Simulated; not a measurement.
Au, 79 electrons, occupied as [Xe] 4f14 5d10 6s1.

Calculated with a radial shooting solver on a logarithmic mesh with Libxc functionals: scalar-relativistic Kohn-Sham, r2SCAN, spin-polarised, spherical densities, finite nucleus; open shells are filled with parallel spins first (spin-orbit coupling, left out, can overturn this in heavy ions); meta-GGA in the generalised Kohn-Sham scheme; Fermi nuclear charge, rms radius 5.4371 fm.

Energy parts (hartree):
part                       energy
total                 -19009.8029
kinetic                21259.1060
electron-nucleus      -47294.1905
Hartree                 7388.1758
exchange-correlation    -362.8942

Orbitals (lengths in bohr, moments of r in powers of bohr; <r^-3> diverges for s and p1/2):
orbital,occ.,eigenvalue (hartree),<r^-3>,<1/r>
1s up,1,-2970.937,-,95.71
1s down,1,-2970.937,-,95.71
2s down,1,-525.2383,-,22.46
2s up,1,-525.2379,-,22.46
2p down,3,-454.0542,25490,19.97
2p up,3,-454.0540,25490,19.97
3s up,1,-124.3714,-,8.338
3s down,1,-124.3711,-,8.338
3p up,3,-103.6314,5846,7.601
3p down,3,-103.6311,5846,7.601
3d down,5,-81.41130,723.6,7.144
3d up,5,-81.41130,723.6,7.144
4s up,1,-27.22836,-,3.563
4s down,1,-27.22787,-,3.563
4p up,3,-20.39825,1402,3.221
4p down,3,-20.39762,1402,3.221
4d up,5,-12.14930,152.1,2.886
4d down,5,-12.14855,152.1,2.886
5s down,1,-4.05813,-,1.452
5s up,1,-4.05730,-,1.452
4f up,7,-3.00965,29.32,2.461
4f down,7,-3.00895,29.33,2.461
5p down,3,-2.25367,232.9,1.233
5p up,3,-2.25292,232.7,1.232
5d up,5,-0.26455,12.85,0.8227
5d down,5,-0.25128,13.32,0.8373
6s up,1,-0.23428,-,0.4517
6s down,0,-0.18322,-,0.4477

The highest occupied level is 6s up at -6.375 eV. Spin moment in Bohr magnetons: 1. For comparison, the ionisation energy in NIST's Atomic Spectra Database is 9.226 eV (measured). In exact Kohn-Sham theory the highest level is minus the ionisation energy, but local and semilocal functionals leave it too shallow, through self-interaction and a potential that decays too fast; potentials with the right tail come closer. The density falls to 0.001 e/bohr^3 at r = 4.25 bohr.

Run time: the run behind this needed 0.29 s of wall time on one thread (processor not recorded).
